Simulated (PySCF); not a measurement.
```xyz
3
charge 0 multiplicity 4, angstrom
Md    0.0000    0.0000   -0.0164
H     0.4608    0.0000    2.0958
H    -0.4608    0.0000    2.0958
```

Level of theory: UPBE0/[Md Stuttgart RSC 1997 with ECP60, H def2-TZVP], scalar-relativistic core potentials, density fitting, no spin–orbit coupling, PySCF.

This geometry of MdH₂ is a stationary point at this level.

(1) What is the point group?

(2) Is it a minimum?

(3) Which band is strongest in the infrared?

(4) Give the ideal-gas entropy at 298.15 K and 1 bar by parts.

Results:

(1) C2v.

(2) Yes: all harmonic wavenumbers are real.

(3) 2010 cm⁻¹ (a1), 964 km/mol.

(4) translation 178.2, rotation 57.6, vibration 1.0, spin 11.5; total 248.4 J/(mol K).

This need not be the most stable arrangement of these atoms. With open d or f shells other occupations or spin states may lie lower. The pruned grid is coarse for the open f shell: energies are uncertain by about 2 kJ/mol and soft modes are noisy. At this level a doublet minimum of C2v symmetry lies 122 kJ/mol below this structure. No spin–orbit coupling is included, which matters more the heavier the element.

Cost: of two timed runs behind this (inputs of 3 atoms), the shorter took 21 s of wall time and the longer 31 s, on 4 threads (processor not recorded).
